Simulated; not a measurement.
Cr I, 24 electrons, occupied as [Ar] 3d5 4s1.

Calculated with a radial shooting solver on a logarithmic mesh with Libxc functionals: scalar-relativistic Kohn-Sham, RPBE, spin-polarised, spherical densities, finite nucleus; open shells are filled with parallel spins first; Fermi nuclear charge, rms radius 3.6452 fm.

Energy parts (Ry):
total: -2101.82357
kinetic: 2123.14212
electron-nucleus: -5016.76455
Hartree: 889.91109
exchange-correlation: -98.11222

Orbitals (lengths in bohr, moments of r in powers of bohr):
orbital,occ.,eigenvalue (Ry),<r>
1s up,1,-432.1987,0.06354
1s down,1,-432.1987,0.06354
2s up,1,-48.99569,0.2932
2s down,1,-48.88092,0.2927
2p up,3,-41.14095,0.2601
2p down,3,-41.05396,0.2595
3s up,1,-5.49994,0.9022
3s down,1,-5.17713,0.9030
3p up,3,-3.39832,0.9667
3p down,3,-3.07642,0.9694
3d up,5,-0.26997,1.474
4s up,1,-0.32409,3.335

The highest occupied level is 3d up at -3.673 eV. Summed over all electrons, <r^2> = 37.63 bohr^2, which gives a Langevin (diamagnetic) susceptibility term of -29.8 x 10^-6 cm^3/mol. Spin moment in Bohr magnetons: 6. For comparison, the ionisation energy in NIST's Atomic Spectra Database is 6.767 eV (measured). In exact Kohn-Sham theory the highest level is minus the ionisation energy, but local and semilocal functionals leave it too shallow, through self-interaction and a potential that decays too fast; potentials with the right tail come closer.

Cost: the calculation behind this needed 0.23 s of wall time on one thread (processor not recorded).
